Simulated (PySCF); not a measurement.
Isomers of C9H18Ge, from PySCF, PBE0-D3(BJ)/def2-SVP geometry optimisation, gas phase. One conformer each, no zero-point energy, no frequencies.

Question: Which is lowest in electronic energy at this level?
A. `[CH2:1]=[C:2]([CH3:3])[Ge@@H:4]1[CH2:5][CH2:6][C@@H:7]([CH2:8][CH3:9])[CH2:10]1` with C1–C2–Ge4–C5 -127°, C6–C7–C8–C9 -63°, C2–Ge4–C5–C6 -128°, Ge4–C5–C6–C7 37°, C5–C6–C7–C8 -177°, C6–C7–C10–Ge4 38°: A = 1979, B = 529.5, C = 495.7 MHz, dipole 0.76 D
B. `[CH2:1]=[CH:2][CH2:3][Ge@@H:4]1[CH2:5][CH2:6][C@:7]1([CH3:8])[CH2:9][CH3:10]` with C1–C2–C3–Ge4 102°, C2–C3–Ge4–C5 160°, C6–C7–C9–C10 -175°, C3–Ge4–C5–C6 -94°, Ge4–C5–C6–C7 -23°, C5–C6–C7–C8 -87°, C3–Ge4–C7–C6 91°: A = 1259, B = 816.7, C = 595.2 MHz, dipole 0.50 D
C. `[CH3:1][C@@H:2]1[CH2:3][CH2:4][CH2:5][C@@H:6]1[GeH:7]1[CH2:8][CH2:9][CH2:10]1` with C5–C6–Ge7–C8 72°, C1–C2–C3–C4 -154°, C2–C3–C4–C5 2°, C3–C4–C5–C6 24°, C4–C5–C6–Ge7 84°: A = 1805, B = 725.7, C = 609.1 MHz, dipole 0.66 D
D. `[CH3:1][C:2]1=[CH:3][C@@H:4]([CH:5]([CH3:6])[CH3:7])[Ge@H:8]([CH3:9])[CH2:10]1` with C3–C4–C5–C6 -53°: A = 1070, B = 886.1, C = 532.8 MHz, dipole 0.50 D
E. `[CH2:1]1[CH2:2][CH2:3][CH:4]([GeH:5]2[CH2:6][CH2:7][CH2:8][CH2:9]2)[CH2:10]1` with C3–C4–Ge5–C6 46°, C10–C1–C2–C3 -8°, C1–C2–C3–C4 -19°, C2–C3–C4–Ge5 162°, C4–Ge5–C6–C7 -101°: A = 1930, B = 601.7, C = 569.2 MHz, dipole 0.53 D
F. `[CH3:1]/[CH:2]=[C:3](/[CH3:4])[C@@H:5]1[GeH2:6][CH2:7][CH2:8][C@H:9]1[CH3:10]` with C2–C3–C5–Ge6 -102°, C3–C5–Ge6–C7 -142°, C5–Ge6–C7–C8 -12°, Ge6–C7–C8–C9 38°, C7–C8–C9–C10 -179°: A = 1159, B = 762.8, C = 597.7 MHz, dipole 0.79 D

Answer: E. That is `C1CC[CH]([GeH]2[CH2]CC[CH2]2)C1`, 9.1 kcal/mol below the next.

| SMILES | mapped SMILES | E (Eh) | relative (kcal/mol) | relative (kJ/mol) | dipole (D) |
| --- | --- | --- | --- | --- | --- |
| C1CC[CH]([GeH]2[CH2]CC[CH2]2)C1 | [CH2:1]1[CH2:2][CH2:3][CH:4]([GeH:5]2[CH2:6][CH2:7][CH2:8][CH2:9]2)[CH2:10]1 | -2429.63401 | 0.0 | 0.0 | 0.53 |
| CC1=C[C@@H](C(C)C)[Ge@H]([CH3])[CH2]1 | [CH3:1][C:2]1=[CH:3][C@@H:4]([CH:5]([CH3:6])[CH3:7])[Ge@H:8]([CH3:9])[CH2:10]1 | -2429.61948 | 9.1 | 38.2 | 0.50 |
| C/C=C(/C)[C@@H]1[GeH2][CH2]C[C@H]1C | [CH3:1]/[CH:2]=[C:3](/[CH3:4])[C@@H:5]1[GeH2:6][CH2:7][CH2:8][C@H:9]1[CH3:10] | -2429.60828 | 16.1 | 67.6 | 0.79 |
| C=[C](C)[Ge@@H]1[CH2]C[C@@H](CC)[CH2]1 | [CH2:1]=[C:2]([CH3:3])[Ge@@H:4]1[CH2:5][CH2:6][C@@H:7]([CH2:8][CH3:9])[CH2:10]1 | -2429.60713 | 16.9 | 70.6 | 0.76 |
| C[C@@H]1CCC[C@@H]1[GeH]1[CH2]C[CH2]1 | [CH3:1][C@@H:2]1[CH2:3][CH2:4][CH2:5][C@@H:6]1[GeH:7]1[CH2:8][CH2:9][CH2:10]1 | -2429.60557 | 17.9 | 74.7 | 0.66 |
| C=C[CH2][Ge@@H]1[CH2]C[C@]1(C)CC | [CH2:1]=[CH:2][CH2:3][Ge@@H:4]1[CH2:5][CH2:6][C@:7]1([CH3:8])[CH2:9][CH3:10] | -2429.57714 | 35.7 | 149.3 | 0.50 |

As drawn, the highest has a four-membered ring and a C=C bond outside aromatic rings, which the lowest lacks.

Run times: 6 timed runs behind this (PBE0-D3(BJ)/def2-SVP geometry optimisation; inputs of 28 atoms) took 7.1 to 40 min of wall time each (median 18 min), on one thread of AMD EPYC or Intel Xeon at 2.5 GHz. The hosts were shared with other jobs.
